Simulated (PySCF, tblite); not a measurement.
Isomers of C7H9OP. Computed with GFN2-xTB (tblite): harmonic, unscaled wavenumbers at the GFN2-xTB geometry, gas phase. Against measured fundamentals such values can be off by several per cent, at times by over 20. One conformer each.

Electronic energies: PBE0/pcSseg-1 single points on the GFN2-xTB geometries (PySCF, gas phase).

```tsv
SMILES	electronic energy, lowest = 0 (kcal/mol)
C#CP1CCC(=O)CC1	32.0
COc1cpccc1C	0.0
Cc1oc(C2CC2)cp1	14.9
C#CP(C(C)=O)C1CC1	57.2
```

Task: How do GFN2-xTB zero-point energies change the relative energies?

Result: 
```json
{"SMILES": "COc1cpccc1C", "ZPE (kcal/mol)": "88.2", "of it from modes above 1550 cm⁻¹": "41.0", "electronic (kcal/mol)": "0.0", "with ZPE, lowest = 0 (kcal/mol)": "0.0", "lowest mode (cm⁻¹)": "87", "rings": "1"}
{"SMILES": "Cc1oc(C2CC2)cp1", "ZPE (kcal/mol)": "88.9", "of it from modes above 1550 cm⁻¹": "39.5", "electronic (kcal/mol)": "14.9", "with ZPE, lowest = 0 (kcal/mol)": "15.6", "lowest mode (cm⁻¹)": "48", "rings": "2"}
{"SMILES": "C#CP1CCC(=O)CC1", "ZPE (kcal/mol)": "87.0", "of it from modes above 1550 cm⁻¹": "44.3", "electronic (kcal/mol)": "32.0", "with ZPE, lowest = 0 (kcal/mol)": "30.8", "lowest mode (cm⁻¹)": "34", "rings": "1"}
{"SMILES": "C#CP(C(C)=O)C1CC1", "ZPE (kcal/mol)": "85.2", "of it from modes above 1550 cm⁻¹": "45.3", "electronic (kcal/mol)": "57.2", "with ZPE, lowest = 0 (kcal/mol)": "54.2", "lowest mode (cm⁻¹)": "22", "rings": "1"}
```

The zero-point energies span 3.7 kcal/mol, from `C#CP(C(C)=O)C1CC1` to `Cc1oc(C2CC2)cp1`. The order is unchanged.

Task: And how do the electronic energies of GFN2-xTB itself compare?

Result: `COc1cpccc1C` 0.0; `Cc1oc(C2CC2)cp1` 3.1; `C#CP1CCC(=O)CC1` 34.8; `C#CP(C(C)=O)C1CC1` 58.1 kcal/mol, lowest = 0. Against the energies above, taken from the same isomer `COc1cpccc1C`, the largest difference is 11.8 kcal/mol.

Wall times with 18 atoms in the input, where recorded: PBE0/pcSseg-1 NMR shielding in PySCF (4 runs), 29 s to 2.4 min each. They ran on one thread of Arm Neoverse V1 or Intel Xeon 6975P-C (where recorded). Each time covers all that its run computed. Some hosts were shared, so the times are rough.
